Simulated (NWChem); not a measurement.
# CH8BN; SMILES of its parts BC.N

```xyz
11

B      0.6974    -0.0882     0.0000
H      1.3778     0.0267    -1.0181
H      1.3780     0.0269     1.0180
C     -0.2882    -1.3625     0.0002
H      0.3084    -2.2896     0.0013
H     -0.9412    -1.4216    -0.8909
H     -0.9424    -1.4204     0.8906
N     -0.2402     1.2652    -0.0001
H     -0.8430     1.2949    -0.8241
H      0.3355     2.1074    -0.0008
H     -0.8421     1.2956     0.8245
```
Atoms are numbered in this order, from 1.

Results from NWChem. Pople sets run with spherical d functions. Structure relaxed at the PBE0/def2-SVP level. GIAO values for the isolated, static molecule; σ is the absolute isotropic shielding, δ = σ(reference) − σ with the isolated reference molecule computed at the same levels (11B: boron trifluoride, 13C: tetramethylsilane, 1H: tetramethylsilane, 15N: ammonia).

| level | δ B1 (ppm) | δ H2 (ppm) | δ C4 (ppm) | δ H5 (rotor mean) (ppm) | δ N8 (ppm) | δ H9 (rotor mean) (ppm) |
|---|---|---|---|---|---|---|
| PBE0/pcSseg-1 | -29.3 | 2.39 | 4.5 | -0.06 | 50.6 | 2.41 |
| B3LYP/6-311G** | -23.8 | 2.57 | 5.1 | -0.05 | 56.3 | 2.38 |
| KT2/pcSseg-1 | -26.1 | 2.52 | 5.1 | -0.04 | 52.8 | 2.43 |
